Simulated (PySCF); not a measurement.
# A series of derivatives of CN(C)[SiH2]S

Parent skeleton `[CH3:1][N:2]([CH3:3])[SiH2:4][SH:5]`; one hydrogen on atom 1 is replaced by X. Hydrogens on one atom are averaged.

Isolated molecule, relativity neglected, rapidly exchanging positions averaged, one computed conformer. GFN2-xTB geometry; shielding tensors at PBE0/pcSseg-1 (GIAO); PySCF 2.14.

Referencing at the same level of theory: $^{13}$C (186.93 ppm) and $^{29}$Si (349.16 ppm) and $^{1}$H (31.72 ppm) against TMS; NH3 for $^{15}$N (267.73 ppm); $^{33}$S (503.73 ppm) vs CS2.

Parent (X = H): C1 39.8, N2 10.0, C3 39.8, Si4 -24.7, S5 -264.2, H(C1) 2.59, H(C3) 2.59, H(Si4) 5.44, H(S5) -0.27 ppm. Effects are Δδ = δ(X) − δ(H), positive for deshielding.

(1) Give Δδ (ppm) for X = CH2SiH3, iPr, CH2CN, allyl, CH2NH2, isopropenyl, CH=NMe, C2H5, propynyl.

(2) Which position responds most, and to which substituents?

Answers

(1) 
```csv
X,SMILES,C1,N2,C3,Si4,S5,H(C1),H(C3),H(Si4),H(S5)
CH2SiH3,CN(CC[SiH3])[SiH2]S,+10.5,+31.9,-3.1,-4.9,+30.7,+0.58,+0.11,-0.28,+0.54
iPr,CC(C)CN(C)[SiH2]S,+22.3,+8.0,+1.8,-2.7,+2.6,+0.04,+0.20,+0.10,-0.06
CH2CN,CN(CCC#N)[SiH2]S,+13.1,+9.9,-2.3,-0.3,-2.8,+0.60,+0.10,-0.01,+0.08
allyl,C=CCCN(C)[SiH2]S,+18.8,+31.0,+3.2,-5.2,+31.1,+0.74,+0.17,-0.27,+0.51
CH2NH2,CN(CCN)[SiH2]S,+16.3,+8.9,-1.5,-52.1,+76.3,+0.30,+0.13,+0.43,-0.19
isopropenyl,C=C(C)CN(C)[SiH2]S,+20.0,+18.6,-4.3,-4.6,+33.3,+1.11,-0.12,-0.16,+0.63
CH=NMe,C/N=C\CN(C)[SiH2]S,+8.7,+16.4,-4.1,-1.3,+40.6,+0.75,+0.10,-0.21,+0.69
C2H5,CCCN(C)[SiH2]S,+17.1,+14.2,-1.8,-1.2,+0.0,+0.15,+0.13,+0.02,-0.06
propynyl,CC#CCN(C)[SiH2]S,+4.1,+16.9,-3.6,+2.1,+0.6,+1.06,+0.06,+0.01,+0.00
```

(2) S5: from -2.8 ppm with CH2CN to +76.3 ppm with CH2NH2.

Experimental scales use liquid or dissolved standards, which lie at an offset from isolated NH3 (liquid NH3: subtract about 20 ppm).

Cost: 10 timed runs behind this (PBE0/pcSseg-1 NMR shielding; inputs of 14 to 23 atoms) needed 37 s to 2.1 min of wall time each (median 95 s), on one thread of Intel Xeon at 2.5 GHz. The hosts were shared, so the times are rough.
